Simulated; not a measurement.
Species: Mc I. Configuration: [Rn] 5f14 6d10 7s2 7p2 6f1 (a chosen configuration; the ground configuration is not known).

Method: scalar-relativistic Kohn-Sham, PBEsol, spin-polarised, spherical densities, finite nucleus; open shells are filled with parallel spins first (spin-orbit coupling, left out, can overturn this in heavy ions); Fermi nuclear charge, rms radius 6.1 fm (estimated from 0.836 A^(1/3) + 0.57 fm); computed with a radial shooting solver on a logarithmic mesh with Libxc functionals.

Energy parts (eV):
part                       energy
total                 -1371867.03
kinetic                1861322.72
electron-nucleus      -3696356.93
Hartree                 482419.00
exchange-correlation    -19251.81

Orbitals (lengths in bohr, moments of r in powers of bohr):
\begin{tabular}{lrrr}
orbital & occ. & eigenvalue (eV) & <r^4> \\ \hline
1s up & 1 & -206794.2 & 5.222e-08 \\
1s down & 1 & -206794.2 & 5.222e-08 \\
2s up & 1 & -42686.55 & 6.227e-06 \\
2s down & 1 & -42686.55 & 6.227e-06 \\
2p up & 3 & -31421.30 & 8.052e-06 \\
2p down & 3 & -31421.29 & 8.052e-06 \\
3s up & 1 & -11525.68 & 0.0002235 \\
3s down & 1 & -11525.67 & 0.0002235 \\
3p up & 3 & -8532.570 & 0.0003486 \\
3p down & 3 & -8532.560 & 0.0003486 \\
3d up & 5 & -6817.210 & 0.0002846 \\
3d down & 5 & -6817.202 & 0.0002846 \\
4s up & 1 & -3345.756 & 0.004154 \\
4s down & 1 & -3345.743 & 0.004154 \\
4p up & 3 & -2378.619 & 0.007023 \\
4p down & 3 & -2378.605 & 0.007023 \\
4d up & 5 & -1727.048 & 0.008568 \\
4d down & 5 & -1727.034 & 0.008568 \\
4f up & 7 & -1135.906 & 0.007646 \\
4f down & 7 & -1135.893 & 0.007646 \\
5s up & 1 & -899.8089 & 0.05868 \\
5s down & 1 & -899.7852 & 0.05868 \\
5p up & 3 & -575.2864 & 0.1105 \\
5p down & 3 & -575.2637 & 0.1105 \\
5d up & 5 & -335.3548 & 0.1860 \\
5d down & 5 & -335.3258 & 0.1860 \\
6s up & 1 & -182.3199 & 0.9473 \\
6s down & 1 & -182.2581 & 0.9473 \\
5f up & 7 & -117.6577 & 0.4018 \\
5f down & 7 & -117.6184 & 0.4016 \\
6p up & 3 & -91.6794 & 2.406 \\
6p down & 3 & -91.6239 & 2.393 \\
6d up & 5 & -27.5668 & 9.821 \\
6d down & 5 & -27.2835 & 9.303 \\
7s up & 1 & -24.4000 & 31.92 \\
7s down & 1 & -23.4978 & 30.26 \\
7p up & 2 & -9.4447 & 153.9 \\
7p down & 0 & -7.9873 & 157.9 \\
6f up & 1 & -0.4596 & 119700 \\
\end{tabular}

The highest occupied level is 6f up at -0.460 eV. The configuration is held as typed, so some empty levels lie below it. The electron density at the nucleus is 5.376e+07 e/bohr^3 (large components only). The spin density at the nucleus is -148.2 e/bohr^3 (1s -3.8, 2s 1.8, 3s 0.9, 4s 0.1, 5s 0.8, 6s 2.0, 7s -149.9). Summed over all electrons, <r^2> = 374.5 bohr^2, which gives a Langevin (diamagnetic) susceptibility term of -297 x 10^-6 cm^3/mol.

The run behind this took 0.44 s (wall time) on one thread (processor not recorded).
